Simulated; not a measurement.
PBE against CCSD(T) for [AlH3]+. Each level is taken at its own relaxed geometries (where no basis is named, def2-TZVP; correlated levels with the program's default frozen cores; DFT functionals carry a dispersion term only where D3 is named; B3LYP without a tag has the VWN-RPA local term).

The structure compared is the lowest at CCSD(T) among those that both levels reach and that pass the checks made (modes over 15 cm⁻¹, clear bonding, no singlet with degenerate open orbitals and, where defined, T1 under 0.022 for singlets or 0.03 for open shells and <S²> within 0.1 of the pure value). Its geometry at CCSD(T):

```xyz
4

Al    -0.0581     0.3095    -0.0562
H      0.5484    -0.8469     0.9891
H     -0.3389     1.8054    -0.3284
H     -0.1514    -1.2681    -0.6045
```
Charge +1, spin multiplicity 2.

| quantity | BLYP/6-31G* | B3LYP/6-31G* | PBE | r2SCAN | B3LYP (VWN5) | PBE0 | CCSD(T) | PBE − CCSD(T) |
|---|---|---|---|---|---|---|---|---|
| shortest Al–H bond of the doublet (Å) | 1.562 | 1.552 | 1.559 | 1.547 | 1.544 | 1.549 | 1.546 | +0.013 |
| longest Al–H bond of the doublet (Å) | 1.695 | 1.682 | 1.684 | 1.673 | 1.673 | 1.671 | 1.673 | +0.011 |
| highest mode of the doublet (cm⁻¹) | 2040 | 2096 | 2027 | 2093 | 2090 | 2088 | 2098 | -71 |
| harmonic zero-point energy of the doublet (kcal/mol) | 9.13 | 9.40 | 9.09 | 9.29 | 9.33 | 9.39 | 9.33 | -0.23 |

Open shells are unrestricted. CCSD(T) started from a stationary point reached with PBE0/def2-TZVP. Only some starts were tried; other isomers or loose complexes may lie lower. Multiplicity 4 is left out (borderline bonding at PBE). Modes are matched by rank, not by symmetry. The multiplicity alone is fixed; the levels may sit in different spatial states. 

CCSD(T) is a level with limits of its own, so these are differences from it and not errors. Differences are taken before rounding.
Like structures have the same bonds, angles within 12° and torsions within 30°; open shells and d-metal species must also agree within 0.045 Å and 12 % in the top mode, and such a diatomic may not be both longer by over 0.015 Å and stiffer by over 3 % at one level, to screen out the grossest mismatches of electronic state.
Bonds are judged by distance (1.2 times the sum of covalent radii, 1.32 for bridging hydrogen, 1.5 where pieces are held stiffly; atoms across a flat four-ring of two O, N, S or halogen bridges, and doubly bridged s-block atoms, are not joined).
